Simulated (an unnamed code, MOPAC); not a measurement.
drum (HSn)5(phenylSn)O6(HCO2)6, neutral singlet in the gas phase. In the def2 sets core potentials replace the inner electrons of Sn.

Cartesian coordinates (Å):
```xyz
52

Sn     1.8154     0.0106    -0.0459
O      0.5424     1.7243    -0.1586
Sn    -1.4959     1.9586     0.3879
O     -2.3300     0.0020     0.2503
Sn    -1.4866    -1.9484     0.4040
O      0.5538    -1.7131    -0.1429
O      1.2470     0.0005    -2.1068
Sn     0.4049     1.9511    -2.2718
O     -1.6388     1.6857    -1.7347
Sn    -2.9232    -0.0088    -1.8070
O     -1.6285    -1.6961    -1.7188
Sn     0.4164    -1.9570    -2.2554
O      3.4305     1.4416    -0.5409
O      2.4946     2.6925    -2.2115
C      3.4273     2.3424    -1.4317
H      4.3871     2.9097    -1.5431
O      0.0578     4.1111    -1.9273
O     -1.1817     4.1180    -0.0058
C     -0.5673     4.6579    -0.9715
H     -0.5778     5.7783    -0.9831
O     -3.5850     2.6920     0.3447
O     -4.5498     1.3922    -1.2686
C     -4.5355     2.3121    -0.3995
H     -5.5004     2.8660    -0.2690
O     -4.5412    -1.4160    -1.2537
O     -3.5691    -2.6960     0.3710
C     -4.5221    -2.3274    -0.3762
H     -5.4834    -2.8861    -0.2405
O     -1.1546    -4.1100     0.0365
O      0.0801    -4.1150    -1.8882
C     -0.5375    -4.6559    -0.9244
H     -0.5356    -5.7763    -0.9208
O      2.5073    -2.6859    -2.2002
O      3.4529    -1.3861    -0.5729
C      3.4489    -2.3035    -1.4453
H      4.4163    -2.8556    -1.5659
H     -1.3740     2.1573     2.0888
H     -1.3557    -2.1297     2.1067
H      0.2956     2.1245    -3.9768
H     -3.3644    -0.0199    -3.4675
H      0.3016    -2.1427    -3.9589
C      2.1313    -0.0003     2.0687
C      1.9994    -1.2083     2.7776
C      2.1377    -1.2131     4.1753
C      2.4036    -0.0162     4.8598
C      2.5331     1.1885     4.1494
C      2.3956     1.2006     2.7517
H      1.7840    -2.1436     2.2384
H      2.0341    -2.1566     4.7327
H      2.5081    -0.0216     5.9552
H      2.7398     2.1263     4.6876
H      2.4919     2.1461     2.1972
```
Charge 0, multiplicity 1.

All levels are single points at this geometry (PBE-D3(BJ)/def2-SVP); Pople sets use spherical d functions. Orbital energies aren't observables, and empty levels follow the basis.

| level | HOMO (eV) | LUMO (eV) | gap (eV) | dipole (D) | vertical IE, Delta-SCF (eV) |
|---|---|---|---|---|---|
| PBE-D3(BJ)/def2-SVP in the unnamed code | -6.47 | -2.50 | 3.96 | 1.41 | – |
| PBE0-D3(BJ)/def2-SVP in the unnamed code | -7.47 | -1.72 | 5.74 | 1.32 | – |
| AM1 in MOPAC | -8.71 | 0.34 | 9.06 | 1.10 | – |
| PM3 in MOPAC | -9.47 | -1.71 | 7.76 | 0.54 | – |
| PM6 in MOPAC | -9.44 | -1.11 | 8.33 | 0.26 | – |
| PM7 in MOPAC | -8.40 | 0.67 | 9.07 | 1.72 | – |

The unnamed code is an electronic-structure program.
